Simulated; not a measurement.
Four-centre ligand exchange

Start structure (CH$_{7}$FOSi, singlet), relaxed at PBE0-D4/def2-TZVP:

```csv
atom,x (Å),y (Å),z (Å)
Si1,-0.5575,0.4412,-0.7215
C2,0.0206,-1.3017,-0.5062
H3,-0.2492,0.9818,-2.0730
H4,-2.0200,0.5835,-0.4884
O5,0.2704,1.3429,0.4202
H6,0.8659,0.5880,1.7720
F7,1.1558,0.0725,2.5058
H8,-0.1582,-1.6418,0.5163
H9,1.0907,-1.3831,-0.7082
H10,-0.5107,-1.9663,-1.1920
H11,0.0923,2.2832,0.4750
```

The step: CH₆OSi ([CH3][SiH2][OH]) + HF → SiH₃OF ([OH][SiH2][F]) + CH₄; bonds formed: Si1–F7, C2–H6; bonds broken: Si1–C2, H6–F7. Basis: def2-TZVPP and def2-QZVPP; cores frozen in the correlated methods. Extrapolation: Hartree–Fock as exp(−7.88 √X), correlation as X^−2.97. Energies below are by CCSD(T) at an estimated basis limit (MP2 extrapolated from triple and quadruple zeta, plus CCSD(T) − MP2 in triple zeta).

**Question.** What are the electronic barrier and the energy of the step, from the start structure to the end structure? (An estimate is asked for; the value comes from the calculation.)

**Answer.** Computed: Barrier 1.820 eV; step energy -1.261 eV (downhill); reverse barrier, their difference, 3.081 eV. Barrier and step energy count from the start structure, the reverse barrier from the end structure.

The saddle point: One imaginary mode of 924i cm⁻¹.
```
  pair  start (Å)  saddle (Å)  end (Å)
Si1–F7       3.67        2.01     1.60
 C2–H6       3.08        1.31     1.09
Si1–C2       1.85        2.10     3.81
 H6–F7       0.94        1.22     2.88
```

Zero-point energy (harmonic, PBE0-D4): ZPE is 2.184 eV at the start and 2.127 eV at the saddle, so the barrier goes from 1.820 to 1.763 eV.

No T1 diagnostic of these runs exceeds 0.012.

Labels in which every atom is bracketed show which atoms are joined, not bond orders.

For scale, one of the runs: CCSD(T)/def2-TZVPP, 233 basis functions, launched by `dft run in.yaml --threads 4 --pin off --events-out ev --progress --plain --max-ram 9574MiB`. The run took 70 s on 4 CPU threads of an Arm Neoverse V2 (shared host), with 4.2 GiB of host memory at its peak.
